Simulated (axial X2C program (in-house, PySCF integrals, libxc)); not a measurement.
**DbS: from the spin-free to the two-component result**

Computed with an axial X2C code built on PySCF integrals. Spin-free means the one-electron spin-free X2C Hamiltonian; two-component (2c) means X2C with spin–orbit coupling and atomic mean-field two-electron Coulomb and Gaunt terms, so the difference of the two also holds small scalar two-electron terms. Basis: Db dyall-v3z [15s16p12d9f2g], S dyall-v3z [8s7p2d1f] (cores contracted in-house); Gaussian nuclei, density fitting, unrestricted open shells. Masses: Db 268 u (mass number), S 31.972 u.

Spin-free state: M_S = 1/2, Λ = 2 (beyond evenly filled blocks: δ+α); fragments Db + S.

```
  level  Re (Å)  ωe (cm⁻¹)  De (eV)  μ (D)
   PBE0   2.173      540.6    5.879  -3.81
r2SCAN0   2.166      548.3    5.543  -3.86
   BP86   2.193      513.1    6.226  -3.36
```

Dipoles are positive if S is the positive end.

**Question.** Within this multiplet, which Ω should lie lowest by the rule for regular and inverted multiplets?

**Answer.** The open δ shell holds one electron, so the multiplet is regular: Ω = Λ − 1/2 = 3/2. The PBE0 2c search agrees.

Two-component determinant lowest at the distance of the search:

Ω = 3/2 (⟨Sz⟩ = -0.46, ⟨Lz⟩ = 1.96 at PBE0); fragments Db + S.

```
  level  Re (Å)  ωe (cm⁻¹)  De (eV)  μ (D)
   PBE0   2.173      536.9    5.680  -3.78
r2SCAN0   2.167      544.5      n/a  -3.77
   BP86   2.194      509.0    5.958  -3.38
```

**Question.** From the two tables, how do the constants change at the PBE0 level (2c against spin-free)?

**Answer.** At the PBE0 level Re is unchanged within 0.001 Å and ωe goes down by 3.7 cm⁻¹; De is not compared, since the atomic limits differ or miss part of their spin–orbit lowering.

One determinant describes the state; a PBE0 search over occupations chose it and may have missed a lower one. De is counted from the lowest determinant-based energies of the atoms at the same level, without counterpoise correction. De is not given where an atomic determinant may have missed its ground term or J level, or where the truncated virtual space spoils (T). Density functionals use the spin component along the axis (collinear). In 2c an atomic determinant is not the ground J level, so De misses part of the atomic spin–orbit lowering. This holds for PBE0, BP86. Without a current term, density functionals place determinants with orbital angular momentum somewhat too high. The determinant is spin-polarised beyond a pure state at some levels (its spin-free form has ⟨S²⟩ too high), which makes Re and μ there less reliable.

Run times: 6 timed runs behind this (inputs of 2 atoms) took 5.1 to 28 s of wall time each (median 16 s), on one thread (processor not recorded).
